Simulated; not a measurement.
`[SiH3]C[SiH2]P` + NH₃ → `N[SiH2]P` + `C[SiH3]`  (ligand exchange at the Si–C bond)

Computed with an electronic-structure code on PBE0-D4/def2-TZVP structures; ΔE is electronic, products minus reactants. CCSD(T)/CBS adds triple-zeta CCSD(T) − MP2 to the extrapolated MP2 energy (def2 sets, frozen cores). This one scheme is used for every species. Functionals use def2-TZVPP. HSE06 is defined as in plane-wave codes. One conformer a species, not always the lowest.

```
             level  ΔE (kcal/mol)
         r2SCAN-D4           -8.8
            B2PLYP          -10.1
             HSE06           -8.8
             BHLYP          -11.6
         CAM-B3LYP          -11.4
RPA@PBE/def2-TZVPP           -8.0
     HF/def2-TZVPP          -12.7
   CCSD/def2-TZVPP           -8.9
```

(1) What does CCSD(T)/CBS give? (Best estimate.)

Largest T1 diagnostic among the species: 0.012.

## Answers

(1) The program gave: -8.3 kcal/mol. The listed levels differ from it by -0.5, -1.8, -0.5, -3.3, -3.1, 0.3, -4.4, -0.6 kcal/mol.

The D4 term adds +1.7 kcal/mol with B3LYP and +1.0 kcal/mol with PBE0; it sums over pairs of atoms, weighted by their polarisabilities, and B3LYP, whose exchange is more repulsive, gets the larger term. Leaving LDA and LC-ωPBE aside and taking each functional with its dispersion term where it has one, the values, not all of them listed here, spread over 3.2 kcal/mol, from CAM-B3LYP-D4 to revPBE-D4. In def2-TZVPP, CCSD(T) changes the Hartree–Fock value by +4.5 kcal/mol (the triples alone add +0.7 kcal/mol) and MP2 changes it by +4.4 kcal/mol.

CCSD(T)/CBS has its own doubt, a few kJ/mol and more with outer-core shells, so smaller differences from it don't rank the levels.

B3LYP here is the variant with VWN-RPA as its local correlation; programs differ in this.

Wall times of runs on species here (4 to 13 atoms): revPBE-D4/def2-TZVPP single point (4 runs), 0.56 to 2.4 s each; PBE0-D4/def2-TZVPP single point (4 runs), 0.46 to 4.7 s each; CAM-B3LYP-D4/def2-TZVPP single point (4 runs), 0.56 to 5.5 s each; B3LYP-D4/def2-TZVPP single point (4 runs), 0.83 to 7.5 s each; PBE0-D4/def2-TZVP relaxation (4 runs), 2.4 to 28 s each; PBE0-D4/def2-TZVP vibrational analysis (4 runs), 7.5 s to 2.8 min each. They ran on 2 to 4 threads of AMD EPYC 7R13 or Arm Neoverse V2. The hosts were shared with other jobs. The program was a development build.
